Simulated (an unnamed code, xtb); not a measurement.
GFN2-xTB against B3LYP (VWN5)-D3(BJ) for Li3O2, multiplicity 2. Each level is taken at its own relaxed geometries (xtb for GFN2-xTB; the unnamed code for the rest; where no basis is named, def2-TZVP; DFT functionals carry a dispersion term only where D3 is named).

The structure compared is the lowest at B3LYP (VWN5)-D3(BJ) among those that both levels reach and that pass the checks made (modes over 15 cm⁻¹, clear bonding, no singlet with degenerate open orbitals and, where defined, T1 under 0.022 for singlets or 0.03 for open shells and <S²> within 0.1 of the pure value). Its geometry at B3LYP (VWN5)-D3(BJ):

```xyz
5

Li     1.3693     0.0000     0.0000
Li    -0.6847     1.1859     0.0000
Li    -0.6847    -1.1859     0.0000
O      0.0000     0.0000     1.1407
O      0.0000     0.0000    -1.1407
```
Charge 0, spin multiplicity 2.

| quantity | GFN2-xTB | B3LYP (VWN5)-D3(BJ) | GFN2-xTB − B3LYP (VWN5)-D3(BJ) |
|---|---|---|---|
| mean O–Li bond (Å) | 1.765 | 1.782 | -0.017 |
| highest mode (cm⁻¹) | 638 | 724 | -85 |
| harmonic zero-point energy (kcal/mol) | 5.60 | 6.88 | -1.28 |

The ab initio and DFT runs are unrestricted. Only some starts were tried; other isomers or loose complexes may lie lower. Modes are matched by rank, not by symmetry. 

B3LYP (VWN5)-D3(BJ) is itself an approximate functional, so these are differences between two approximations. Differences are taken before rounding.
Like structures have the same bonds, angles within 12° and torsions within 30°; open shells and d-metal species must also agree within 0.045 Å and 12 % in the top mode, and such a diatomic may not be both longer by over 0.015 Å and stiffer by over 3 % at one level, to screen out the grossest mismatches of electronic state.
The multiplicity was held at 2; other spin states were not compared, and one may lie lower.
GFN2-xTB: This xTB method has no spin polarisation; the multiplicity only sets the occupations.
Bonds are judged by distance (1.2 times the sum of covalent radii, 1.32 for bridging hydrogen, 1.5 where pieces are held stiffly; atoms across a flat four-ring of two O, N, S or halogen bridges, and doubly bridged s-block atoms, are not joined).
